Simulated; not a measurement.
Results of a calculation; reference values are marked as such.
Mc I, configuration [Rn] 5f14 6d10 7s2 7p3 (a chosen configuration; the ground configuration is not known). Code: a radial shooting solver on a logarithmic mesh with Libxc functionals. Model: scalar-relativistic Kohn-Sham, exchange-only LDA, spin-polarised, spherical densities, point nucleus; open shells are filled with parallel spins first (spin-orbit coupling, left out, can overturn this in heavy ions).

Unscreened Slater integrals over Kohn-Sham orbitals (hartree). They are taken over the spin-up orbitals.

integral      value
F0(7p,7p)   0.27289
F2(7p,7p)   0.14580
F0(7p,7s)   0.32307
G1(7p,7s)   0.14464
F0(7p,6d)   0.33950
F2(7p,6d)   0.10821
G1(7p,6d)  0.046957
G3(7p,6d)  0.037082
F0(7p,6p)   0.34928
F2(7p,6p)  0.075054
G0(7p,6p)  0.010518
G2(7p,6p)  0.014650
F0(7s,7s)   0.43706
F0(7s,6d)   0.49407
G2(7s,6d)   0.16938
F0(7s,6p)   0.52816
G1(7s,6p)  0.066390
F0(6d,6d)   0.60821
F2(6d,6d)   0.32447
F4(6d,6d)   0.21866
F0(6d,6p)   0.69110
F2(6d,6p)   0.34455
G1(6d,6p)   0.39034
G3(6d,6p)   0.24711
F0(6p,6p)   0.83366
F2(6p,6p)   0.45712

Derived for the open shells (J is the average intra-shell exchange parameter used in DFT+U). 7p: J = F2/5 = 0.02916 hartree.

The calculation behind this took 0.4 s on one thread (processor not recorded).
